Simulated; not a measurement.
Frontier orbitals of C8H18S, SMILES `CCCCSCCCC`.

```tsv
atom	x (Å)	y (Å)	z (Å)
C1	-0.9837	-2.9677	0.2382
C2	-1.4430	-2.3730	1.5601
C3	-1.1193	-0.8916	1.7211
C4	-1.8847	0.0002	0.7603
S5	-1.5997	1.7699	0.9769
C6	0.1596	1.9192	0.6005
C7	0.5593	1.5045	-0.8025
C8	2.0344	1.7500	-1.0827
C9	2.4461	1.3185	-2.4794
H10	-1.1813	-4.0412	0.1979
H11	0.0918	-2.8237	0.0980
H12	-1.4918	-2.5120	-0.6148
H13	-0.9722	-2.9221	2.3820
H14	-2.5229	-2.5221	1.6767
H15	-0.0422	-0.7478	1.5795
H16	-1.3412	-0.5704	2.7430
H17	-2.9615	-0.1143	0.9179
H18	-1.6912	-0.2688	-0.2801
H19	0.3696	2.9818	0.7547
H20	0.7442	1.3751	1.3478
H21	-0.0559	2.0488	-1.5268
H22	0.3420	0.4410	-0.9515
H23	2.2556	2.8146	-0.9448
H24	2.6380	1.2167	-0.3392
H25	3.5068	1.5055	-2.6615
H26	1.8774	1.8585	-3.2413
H27	2.2660	0.2504	-2.6302
```

The species carries charge 0 and has multiplicity 1. The geometry is a stationary point of PBE0-D4/def2-TZVP. It is one conformer, not always the lowest. Basis def2-TZVPP.

Orbital energies of one run (eV). Highest occupied ones, from the top: -5.90, -8.02, -8.87, -9.02, -9.13, -9.21, -9.47, -9.69, -9.93, -10.14, -10.45, -10.92, -11.16, -11.47. Empty: 0.52, 0.81, 1.22, 1.51, 1.62, 1.82.

**Question.** Which functional gave them?
A. BHLYP
B. B97M-V
C. B3LYP
D. CAM-B3LYP

**Answer.** C. HOMO energies: B3LYP -5.90, CAM-B3LYP -7.47, BHLYP -7.22, B97M-V -5.27 eV.

B3LYP here is the variant with VWN-RPA as its local correlation; programs differ in this.

Wall times of runs on this molecule (27 atoms): PBE0-D4/def2-TZVPP single point, 12 s; B97M-V/def2-TZVPP single point, 17 s; PBE0-D4/def2-TZVP relaxation, 1.8 min. They ran on one NVIDIA H100 GPU, with 5 threads of AMD EPYC 7R13. The hosts and some GPUs were shared, and the program was a development build.
